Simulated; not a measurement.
Reactions of CH₅AlN₂O (`C=[N][Al]([NH2])[OH]`).

Computed with an electronic-structure code on PBE0-D4/def2-TZVP structures; ΔE is electronic, products minus reactants. CBS: MP2 limit from def2 TZ/QZ plus the TZ coupled-cluster correction, frozen cores. This one scheme is used for every species, atoms too. Open shells (•) are unrestricted, without spin–orbit coupling. Spin–orbit coupling would lower the free atoms: a little for Al, C, O. For Br outer-core shells are correlated without core-valence functions, so the limit isn't a true one: a few kJ/mol of doubt a bond, and 10 to 20 or more in all where bonds break to atoms. Scalar relativity is left out up to krypton. Each species was taken in one conformer, which may not be the lowest.

(1) Order these by ΔE at CCSD(T)/CBS, lowest first. (Best estimate.)
A. `C=[N][Al]([NH2])[OH]` → Al• + C• + 5 H• + 2 N• + O•
B. `C=[N][Al]([NH2])[OH]` + SiH₄ → `C=[N][Al]([OH])[SiH3]` + NH₃
C. `C=[N][Al]([NH2])[OH]` + `[SiH3]Cl` → `[NH2][Al]([OH])[SiH2]Cl` + `C=N`
D. `C=[N][Al]([NH2])[OH]` + CH₃NH₂ → `C[NH][Al]([NH2])[OH]` + `C=N`
E. `C=[N][Al]([NH2])[OH]` + H₂S → `[NH2][Al]([OH])[SH]` + `C=N`
F. `C=[N][Al]([NH2])[OH]` + HBr → `[NH2][Al]([OH])[Br]` + `C=N`
G. `C=[N][Al]([NH2])[OH]` + H₂O → `[NH2][Al]([OH])[OH]` + `C=N`
H. `C=[N][Al]([NH2])[OH]` + H₂ → `C=[N][AlH][NH2]` + H₂O

Largest T1 diagnostic: 0.018, for Al•.

Answers

(1) F (-25.3 kcal/mol), G (-17.7 kcal/mol), E (-12.9 kcal/mol), D (-5.4 kcal/mol), C (+11.8 kcal/mol), B (+16.5 kcal/mol), H (+25.3 kcal/mol), A (+912.8 kcal/mol).

Wall times of runs on species here (2 to 12 atoms): PBE0-D4/def2-TZVP relaxation (17 runs), 0.15 s to 2.2 min each on 2 to 4 threads; PBE0-D4/def2-TZVP vibrational analysis (13 runs), 0.15 s to 2 min each on 2 threads. They ran on various AMD EPYC, Arm Neoverse and Intel Xeon processors (where recorded). Some hosts were shared, so the times are rough. The program was a development build.
